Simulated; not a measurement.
Species: Tl4+. Configuration: [Xe] 4f14 5d9.

Calculated with a radial shooting solver on a logarithmic mesh with Libxc functionals: non-relativistic Kohn-Sham, SCAN, spin-polarised, spherical densities, point nucleus; open shells are filled with parallel spins first (spin-orbit coupling, left out, can overturn this in heavy ions); meta-GGA in the generalised Kohn-Sham scheme; relativity is left out, which matters for an element this heavy.

Energy parts (eV):
part                       energy
total                  -516016.11
kinetic                 515897.87
electron-nucleus      -1224942.15
Hartree                 202715.39
exchange-correlation     -9687.22

Orbitals (lengths in bohr, moments of r in powers of bohr; <r^-3> diverges for s and p1/2; r(90%) holds 90 % of the orbital's charge):
orbital,occ.,eigenvalue (eV),<r^-3>,r(90%)
1s up,1,-77124.77,-,0.0332
1s down,1,-77124.76,-,0.0332
2s up,1,-13012.94,-,0.120
2s down,1,-13012.89,-,0.120
2p up,3,-12521.33,18870,0.107
2p down,3,-12521.27,18870,0.107
3s up,1,-3129.317,-,0.288
3s down,1,-3129.282,-,0.288
3p up,3,-2894.368,4135,0.280
3p down,3,-2894.332,4135,0.280
3d up,5,-2457.374,738.0,0.254
3d down,5,-2457.315,738.0,0.254
4s up,1,-723.3366,-,0.618
4s down,1,-723.2451,-,0.618
4p up,3,-620.0898,988.6,0.631
4p down,3,-619.9896,988.4,0.631
4d up,5,-430.9132,157.4,0.657
4d down,5,-430.7824,157.4,0.657
4f up,7,-177.4792,35.44,0.724
4f down,7,-177.3096,35.46,0.724
5s up,1,-151.1616,-,1.38
5s down,1,-150.1896,-,1.38
5p up,3,-116.9783,177.5,1.50
5p down,3,-115.9689,178.2,1.50
5d up,5,-61.6290,19.69,1.90
5d down,4,-60.6401,19.66,1.91

The highest occupied level is 5d down at -60.640 eV. For comparison, the ionisation energy in NIST's Atomic Spectra Database is 62.6 eV (measured). In exact Kohn-Sham theory the highest level is minus the ionisation energy, but local and semilocal functionals leave it too shallow, through self-interaction and a potential that decays too fast; potentials with the right tail come closer. Summed over all electrons, <r^2> = 34.44 bohr^2, which gives a Langevin (diamagnetic) susceptibility term of -27.3 x 10^-6 cm^3/mol. The spin density at the nucleus is -0.7445 e/bohr^3 (1s -0.0425, 2s 0.0723, 3s -0.1450, 4s 0.3333, 5s -0.9627). Virial ratio -V/T = 2.00023. The electron density at the nucleus is 3.817e+05 e/bohr^3. The density falls to 0.001 e/bohr^3 at r = 2.99 bohr. Spin moment in Bohr magnetons: 1.

The calculation behind this took 0.27 s (wall time) on one thread (processor not recorded).
